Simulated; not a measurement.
`C[SiH2][SiH](C)F` + `[CH3][AlH][Cl]` → `C[SiH2][Al]([CH3])[Cl]` + `C[SiH2]F`  (formal exchange of groups at the Si–Si bond)

Computed with an electronic-structure code on PBE0-D4/def2-TZVP structures; ΔE is electronic, products minus reactants. CBS: MP2 limit from def2 TZ/QZ plus the TZ coupled-cluster correction, frozen cores. DFT in def2-TZVPP. Each species was taken in one conformer, which may not be the lowest.

**Question.** Is it downhill or uphill in electronic energy at CCSD(T)/CBS, and by how much? (Estimate.)

**Answer.** The program gave: Downhill: ΔE = -12.3 kJ/mol.

**Question.** What do these levels give: PBE-D4, r2SCAN-D4, ωB97X-V, PBE, r2SCAN, MP2/def2-TZVPP, SCS-MP2/def2-TZVPP, CCSD(T)/def2-TZVPP, MP2/def2-QZVPP, SCS-MP2/def2-QZVPP, HF/CBS(def2), MP2/CBS(def2)? (Estimate.)

**Answer.** The calculation gave: PBE-D4 -10.2, r2SCAN-D4 -10.0, ωB97X-V -9.0, PBE -11.7, r2SCAN -10.2, MP2/def2-TZVPP -13.5, SCS-MP2/def2-TZVPP -13.6, CCSD(T)/def2-TZVPP -13.8, MP2/def2-QZVPP -12.6, SCS-MP2/def2-QZVPP -12.7, HF/CBS(def2) -12.8, MP2/CBS(def2) -12.0 kJ/mol.

Largest T1 diagnostic among the species: 0.011.

Wall times of runs on species here: CCSD(T)/def2-TZVPP single point (4 runs), 1.9 s to 4.3 min each. They ran on 2 to 4 threads of AMD EPYC 7R13 or AMD EPYC 9R45 (where recorded), plus one NVIDIA H100 GPU for one of the runs. Some shared hosts and GPUs; development build.
